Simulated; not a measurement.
Starting geometry of a relaxation: C2H7NSi (intended: SMILES [H]/N=C\[SiH2]C), all coordinates scaled by 0.85.

```xyz
11

H      1.5959     1.0056    -0.3938
N      1.6946     0.2321    -0.7930
C      1.0516    -0.6173    -0.5583
Si    -0.0918    -0.5015     0.5139
C     -1.1341     0.6072     0.0640
H      1.1795    -1.4196    -0.9933
H     -0.6764    -1.6011     0.6179
H      0.4023    -0.1853     1.6174
H     -0.6968     1.4395    -0.0084
H     -1.5023     0.3716    -0.7715
H     -1.8227     0.6688     0.7051
```
Charge 0, spin multiplicity 1.

**Question.** What does the optimisation end at, by B3LYP (VWN5)/def2-TZVP, restricted as run?

**Answer.** After 33 energy evaluations the energy has fallen by 213.2 kcal/mol and the intended bonds are there. The end point (C1): minimum.

Final geometry:
```xyz
11

H      2.6420     0.3448     0.1561
N      2.4252    -0.0868    -0.7475
C      1.2216    -0.5012    -0.7873
Si    -0.0751    -0.3683     0.5939
C     -1.5766     0.6086     0.0312
H      0.9240    -0.9777    -1.7312
H     -0.4888    -1.7384     0.9933
H      0.5985     0.2905     1.7429
H     -1.3006     1.6261    -0.2523
H     -2.0523     0.1339    -0.8299
H     -2.3182     0.6686     0.8309
```

Bonds are judged by distance (1.2 times the sum of covalent radii, 1.32 for bridging hydrogen, 1.5 where pieces are held stiffly; atoms across a flat four-ring of two O, N, S or halogen bridges, and doubly bridged s-block atoms, are not joined).
